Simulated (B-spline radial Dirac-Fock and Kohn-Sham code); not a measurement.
These are calculated numbers from a radial atomic solver; the model is Dirac-Fock energy differences between relaxed states, corrected for Breit and QED terms. Free neutral atoms.

Q: Order these X-ray lines by photon energy, lowest first.
A. Pa Kα1
B. Rn Kβ1
C. Am Kβ2'
D. Tl Kβ2'
E. Ac Kβ1
F. Ra Kβ3

A: D (84909.5 eV), B (94854.8 eV), A (95863.1 eV), F (99418.8 eV), E (102829.1 eV), C (123798.4 eV).
